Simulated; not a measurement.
The gradient vanishes at this geometry of VO2F.

```xyz
4

V      0.0012     0.0021     0.0000
O      1.5690     0.1088     0.0000
O     -0.6903     1.4132     0.0000
F     -0.8800    -1.5241     0.0000
```
Charge 0, spin multiplicity 1.

**Question.** A frequency calculation with PBE0-D3(BJ)/def2-TZVP, restricted as run follows. What does it show?

**Answer.** First-order saddle, 110i cm⁻¹. Harmonic wavenumbers (cm⁻¹): 110i, 241, 374, 742, 1113, 1116. The lowest imaginary mode moves mainly O2, O3, V1, F4. Stepping along it and relaxing lowers the energy by 0.028 eV: the bonds are kept, in a shape that is pyramidal, angles summing to 349° (that point against this one: another conformation or arrangement), and the point group is then Cs (minimum). The finite-difference Hessian keeps the D3 coordination weights fixed.
